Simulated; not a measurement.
Values are calculated unless marked as measured or tabulated.
Species: U. Configuration: [Rn] 5f3 7s2 7f1 (not the ground configuration).

Code: a radial shooting solver on a logarithmic mesh with Libxc functionals. Model: Dirac Kohn-Sham, LDA (Slater exchange, Perdew-Wang correlation), spin-unpolarised, spherical densities, finite nucleus; open shells are shared between the two j in proportion to 2j + 1; Fermi nuclear charge, rms radius 5.8571 fm.

Energy parts (eV):
part                       energy
total                  -763296.96
kinetic                 932998.94
electron-nucleus      -1968051.42
Hartree                 284382.42
exchange-correlation    -12626.90

Orbitals (lengths in bohr, moments of r in powers of bohr; r(max) is where P^2 peaks; r(90%) holds 90 % of the orbital's charge):
orbital      occ.  eigenvalue (eV)    r(max)  r(90%)  small-component weight
1s1/2           2        -115566.7  0.008138  0.0253                1.27e-01
2s1/2           2        -21592.25   0.04861  0.0895                3.00e-02
2p1/2           2        -20849.95   0.03465  0.0775                3.02e-02
2p3/2           4        -17027.25   0.04359  0.0910                2.55e-02
3s1/2           2        -5454.841    0.1372   0.218                1.03e-02
3p1/2           2        -5111.174    0.1269   0.209                1.03e-02
3p3/2           4        -4230.608    0.1446   0.235                8.89e-03
3d3/2           4        -3675.325    0.1112   0.210                8.78e-03
3d5/2           6        -3496.446    0.1159   0.217                8.44e-03
4s1/2           2        -1393.242    0.3053   0.459                3.73e-03
4p1/2           2        -1237.406    0.3010   0.462                3.64e-03
4p3/2           4        -1007.587    0.3356   0.513                3.11e-03
4d3/2           4        -756.3459    0.3232   0.521                2.90e-03
4d5/2           6        -714.0489    0.3332   0.537                2.77e-03
4f5/2           6        -383.5709    0.2831   0.546                2.43e-03
4f7/2           8        -372.5509    0.2875   0.554                2.38e-03
5s1/2           2        -314.4877    0.6342   0.943                1.20e-03
5p1/2           2        -253.6881    0.6522   0.989                1.11e-03
5p3/2           4        -198.9961    0.7246    1.10                9.27e-04
5d3/2           4        -109.4788    0.7840    1.26                7.34e-04
5d5/2           6        -101.3782    0.8080    1.31                6.94e-04
6s1/2           2         -53.8701     1.350    2.09                2.94e-04
6p1/2           2         -36.2047     1.472    2.36                2.35e-04
6p3/2           4         -27.1493     1.667    2.71                1.81e-04
5f5/2     1.28571          -9.9023     1.054    2.35                3.00e-04
5f7/2     1.71429          -9.0518     1.075    2.43                2.85e-04
7s1/2           2          -8.8296     3.287    5.28                4.72e-05
7f5/2    0.428571          -0.3739     30.43    38.7                1.27e-06
7f7/2    0.571429          -0.3725     30.49    38.7                1.33e-06

The highest occupied level is 7f7/2 at -0.373 eV. Summed over all electrons, <r^2> = 945.4 bohr^2, which gives a Langevin (diamagnetic) susceptibility term of -749 x 10^-6 cm^3/mol.

Run time: the run behind this needed 0.33 s of wall time on one thread (processor not recorded).
